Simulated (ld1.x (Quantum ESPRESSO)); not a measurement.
Fr TM semilocal: all-electron and pseudo phase curves

| Property | Result |
| --- | --- |
| Element | Fr (Z = 87) |
| Generator | ld1.x (Quantum ESPRESSO) 7.5 |
| Type | norm-conserving Troullier–Martins (semilocal form) |
| Functional | PBE |
| Relativity | scalar-relativistic |
| Frozen core | [Rn] |
| Valence charge | 1 |
| Reference configuration | 7s1 7p0 |
| Partial waves | 7p (bound, empty): rc 3.50 bohr; 6d channel at 0.05 Ry: rc 3.20 bohr; 7s (bound): rc 4.20 bohr |
| Local potential | the s channel |
| Core correction | none |

The phase is arctan(r·u′/u) with u = r·R(r), unwrapped; energies in Ry, scanned from -2 to 5 Ry. A pole is an energy at which the radial function vanishes at the test radius. The pseudo phase is shifted by a multiple of π to meet the all-electron one at the reference energy, and phase errors are pseudo minus all-electron; the curves can meet again beyond the range given. Levels narrower than the energy grid can be missing from the lists of poles.

```tsv
channel	radius (bohr)	reference energy (Ry)	poles, all-electron	poles, pseudo	unbroken range about the reference energy with phases within 0.05 rad	phase error 1 Ry above the reference energy (rad)
s	4.55	-0.16	0.68, 3.85	0.60, 2.33, 4.69	below 0.9	-0.042
p	4.55	-0.04	-0.85, 1.45, 4.90	2.81	-0.4 to 0.0	+0.286
d	4.55	0.05	0.43, 2.79	0.43, 2.69	below 1.2	-0.014
```

Note: ghost state, extra bound levels that the all-electron valence spectrum of the same l lacks: p at -0.49 eV; the semilocal form is local in each channel, so this says nothing of the separable form that plane-wave codes build from it. A true bound ghost makes a file unfit for plane-wave use.

Phases in the s channel:

```tsv
E (Ry)	all-electron	pseudo
-2.00	1.415	1.399
-1.76	1.390	1.384
-1.52	1.370	1.366
-1.28	1.345	1.341
-1.04	1.308	1.304
-0.80	1.249	1.245
-0.56	1.133	1.129
-0.32	0.801	0.798
-0.08	-0.486	-0.488
0.16	-1.263	-1.274
0.40	-1.466	-1.482
0.64	-1.561	-1.586
0.88	-1.624	-1.671
1.12	-1.681	-1.785
1.36	-1.748	-2.131
1.60	-1.855	-4.035
1.84	-2.104	-4.524
2.08	-3.101	-4.644
2.32	-4.186	-4.710
2.56	-4.454	-4.764
2.80	-4.559	-4.829
3.04	-4.616	-4.946
3.28	-4.653	-5.421
3.52	-4.681	-7.312
3.76	-4.704	-7.653
4.00	-4.725	-7.748
4.24	-4.745	-7.797
4.48	-4.766	-7.831
4.72	-4.790	-7.857
4.96	-4.820	-7.883
```

Timing: the calculation behind this took 1.9 s on one thread (processor not recorded).
